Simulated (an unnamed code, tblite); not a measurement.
Complexes of W with 0 d electrons: vertical triplet (eV) at several levels, gas phase, relaxed structures; the unnamed code, xTB through tblite. Core potentials for W in the def2 sets, no spin–orbit coupling. xTB has no spin-polarisation term. Names give formal oxidation states. The structures are stationary points that may keep the symmetry of their start. Remarks come from the PBE and PBE0 runs and from stability tests at other levels; not every state was tested. HOMO above LUMO (over both spins in singlets and doublets, within one spin in higher multiplets; at PBE or PBE0), or a gap under 0.15 eV within one spin, warns that the state may not be the lowest or that an electron is smeared out.

```json
{"species": "WO2Br2 (WBr2O2)", "state": "singlet", "geometry": "B3LYP-D4/def2-SVP", "GFN1-xTB": "4.47", "GFN2-xTB": "3.84", "PBE-D4/def2-TZVP": "3.80", "r2SCAN-D4/def2-TZVP": "3.87", "PBE0-D4/def2-TZVP": "3.85", "remarks": "gap within one spin near zero at PBE or PBE0 (triplet)"}
{"species": "W(CH)Me3 (C4H10W)", "state": "singlet", "geometry": "PBE-D4/def2-SVP", "GFN1-xTB": "3.34", "GFN2-xTB": "2.35", "PBE-D4/def2-TZVP": "2.93", "r2SCAN-D4/def2-TZVP": "2.73", "PBE0-D4/def2-TZVP": "2.71", "remarks": "restricted SCF unstable in HF"}
{"species": "WOCl4 (WCl4O)", "state": "singlet", "geometry": "B3LYP-D4/def2-SVP", "GFN1-xTB": "3.19", "GFN2-xTB": "2.45", "PBE-D4/def2-TZVP": "2.02", "r2SCAN-D4/def2-TZVP": "2.02", "PBE0-D4/def2-TZVP": "2.07", "remarks": "–"}
{"species": "WS2(NH2)2 (WS2N2H4)", "state": "singlet", "geometry": "PBE-D4/def2-SVP", "GFN1-xTB": "2.96", "GFN2-xTB": "2.30", "PBE-D4/def2-TZVP": "2.62", "r2SCAN-D4/def2-TZVP": "2.62", "PBE0-D4/def2-TZVP": "2.51", "remarks": "gap within one spin near zero at PBE or PBE0 (triplet)"}
{"species": "WNCl3", "state": "singlet", "geometry": "PBE0-D4/def2-SVP", "GFN1-xTB": "3.58", "GFN2-xTB": "1.95", "PBE-D4/def2-TZVP": "3.37", "r2SCAN-D4/def2-TZVP": "3.32", "PBE0-D4/def2-TZVP": "3.33", "remarks": "restricted SCF unstable in HF, gap within one spin near zero at PBE or PBE0 (triplet)"}
{"species": "WO2(OH)2 (WO4H2)", "state": "singlet", "geometry": "PBE-D4/def2-SVP", "GFN1-xTB": "6.37", "GFN2-xTB": "4.96", "PBE-D4/def2-TZVP": "4.81", "r2SCAN-D4/def2-TZVP": "4.73", "PBE0-D4/def2-TZVP": "4.57", "remarks": "–"}
```

**Question.** Estimate the rows for WSF4 (singlet, r2SCAN-D4/def2-SVP geometry); WS2F2 (singlet, PBE-D4/def2-SVP geometry); WN(OH)3 (WNO3H3) (singlet, r2SCAN-D4/def2-SVP geometry).

**Answer.** 
```json
{"species": "WSF4", "state": "singlet", "geometry": "r2SCAN-D4/def2-SVP", "GFN1-xTB": "4.40", "GFN2-xTB": "4.04", "PBE-D4/def2-TZVP": "3.74", "r2SCAN-D4/def2-TZVP": "3.61", "PBE0-D4/def2-TZVP": "3.41", "remarks": "gap within one spin near zero at PBE or PBE0 (triplet)"}
{"species": "WS2F2", "state": "singlet", "geometry": "PBE-D4/def2-SVP", "GFN1-xTB": "3.19", "GFN2-xTB": "2.40", "PBE-D4/def2-TZVP": "2.48", "r2SCAN-D4/def2-TZVP": "2.39", "PBE0-D4/def2-TZVP": "2.25", "remarks": "–"}
{"species": "WN(OH)3 (WNO3H3)", "state": "singlet", "geometry": "r2SCAN-D4/def2-SVP", "GFN1-xTB": "4.63", "GFN2-xTB": "2.86", "PBE-D4/def2-TZVP": "4.90", "r2SCAN-D4/def2-TZVP": "4.74", "PBE0-D4/def2-TZVP": "4.61", "remarks": "restricted SCF unstable in HF"}
```

Over the 9 species that have every level, the mean is 4.02 at GFN1-xTB, 3.02 at GFN2-xTB, 3.41 at PBE-D4/def2-TZVP, 3.34 at r2SCAN-D4/def2-TZVP, 3.26 at PBE0-D4/def2-TZVP.

Cost: timed runs behind this (inputs of 5 to 15 atoms), on various Arm Neoverse and Intel Xeon processors. Among them: PBE-D4/def2-TZVP single point in the unnamed code (27 runs, 5 to 15 atoms), 1.4 to 21 s each on 4 threads; r2SCAN-D4/def2-SVP relaxation in the unnamed code (2 runs, 6 to 8 atoms), 5.5 to 14 s each on 4 threads; PBE0-D4/def2-TZVP single point in the unnamed code (27 runs, 5 to 15 atoms), 1.8 to 37 s each on 4 threads; r2SCAN-D4/def2-TZVP single point in the unnamed code (24 runs, 5 to 15 atoms), 2.8 to 52 s each on 4 threads; B3LYP-D4/def2-SVP relaxation in the unnamed code (2 runs, 5 to 6 atoms), 14 to 15 s each on 4 threads. The times give a sense of scale, and aren't a controlled comparison. The hosts were shared with other jobs. The unnamed code was a development build.
